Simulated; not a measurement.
Program: an electronic-structure code. Geometries: PBE0-D4/def2-TZVP. ΔE: electronic, gas phase. CCSD(T)/CBS adds triple-zeta CCSD(T) − MP2 to the extrapolated MP2 energy (def2 sets, frozen cores). DFT in def2-TZVPP. Elements past krypton have def2 core potentials. For Sn outer-core shells are correlated without core-valence functions, which leaves a few kJ/mol of doubt a bond. Each species was taken in one conformer, which may not be the lowest.

Consider the substitution at a C–C bond: `C=COC(C)=O` + `C[S][Sn][SH]` → `C[S][Sn][S]C` + `C=COC=O`.

Question: Is it downhill or uphill in electronic energy at CCSD(T)/CBS, and by how much? (Estimate.)

Answer: Computed: Uphill: ΔE = +0.80 eV.

Question: What do these levels give: PBE-D4, r2SCAN-D4, PBE0-D4, B2PLYP, PBE, PBE0, MP2/def2-TZVPP, CCSD/def2-TZVPP, MP2/def2-QZVPP, SCS-MP2/def2-QZVPP, MP2/CBS(def2), CCSD/CBS(def2)? (Best estimate.)

Answer: the program gave: PBE-D4 0.76, r2SCAN-D4 0.85, PBE0-D4 0.82, B2PLYP 0.82, PBE 0.81, PBE0 0.86, MP2/def2-TZVPP 0.79, CCSD/def2-TZVPP 0.85, MP2/def2-QZVPP 0.78, SCS-MP2/def2-QZVPP 0.79, MP2/CBS(def2) 0.78, CCSD/CBS(def2) 0.84 eV.

Largest T1 diagnostic among the species: 0.016.

From PBE to PBE0 (25 % exact exchange), in def2-TZVPP and without D4, ΔE moves by +0.06 eV. In def2-TZVPP, CCSD(T) changes the Hartree–Fock value by −0.16 eV (the triples alone add −0.04 eV) and MP2 changes it by −0.18 eV.

Wall-clock times of runs on species here (8 to 12 atoms): PBE-D4/def2-TZVPP single point (4 runs), 2.8 to 6.5 s each on 2 to 4 threads, plus one NVIDIA H100 GPU for one of the runs; PBE0-D4/def2-TZVP vibrational analysis (3 runs), 2.3 to 3.3 min each on 2 to 4 threads, plus one NVIDIA H100 GPU for one of the runs. They ran on AMD EPYC 7R13 or Arm Neoverse V1. The hosts and some GPUs were shared, and the program was a development build.
